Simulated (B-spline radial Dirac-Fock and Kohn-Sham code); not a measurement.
X-ray scattering factor of Bk²⁸⁺

System: berkelium as Bk²⁸⁺, configuration 1s2 2s2 2p6 3s2 3p6 3d10 4s2 4p6 4d10 4f14 5s2 5p6 5d1.

Level of theory: Dirac-Fock orbitals of the configuration average with a finite nucleus; a radial finite-basis atomic code. f₀ is the Fourier transform of the spherical electron density, S the Waller-Hartree incoherent function, and s = sin θ/λ. The electron scattering factor follows from the Mott-Bethe formula f_e = 0.023934 Å⁻¹·(Z − f₀)/s².

```tsv
s (Å⁻¹)	f₀	S	f_e (Å)
0	69.000	0.000	–
0.06	68.790	0.179	187.550
0.07	68.714	0.244	138.161
0.09	68.529	0.401	84.126
0.11	68.299	0.594	56.771
0.13	68.025	0.823	41.035
0.17	67.349	1.380	24.556
0.21	66.511	2.054	16.547
0.26	65.256	3.034	11.239
0.33	63.163	4.596	7.437
0.41	60.391	6.548	5.212
0.51	56.557	9.086	3.722
0.63	51.739	12.127	2.729
0.79	45.499	16.044	1.975
0.99	38.623	20.559	1.426
1.23	31.989	25.176	1.028
1.54	25.559	30.039	0.721
1.92	20.062	35.137	0.500
2.4	15.871	40.784	0.337
3	13.032	46.598	0.223
3.74	10.507	51.649	0.148
4.67	7.807	55.753	0.098
5.83	5.756	59.175	0.064
```

f₀ starts at the number of electrons, 69, and has fallen to half at s ≈ 1.14 Å⁻¹. The sum of ⟨r²⟩ over the electrons is 7.940 bohr². For an ion f_e diverges as s goes to zero, because of the net charge.

Values without a named source are computed, but for edge energies of neutral atoms, which are taken from tables.
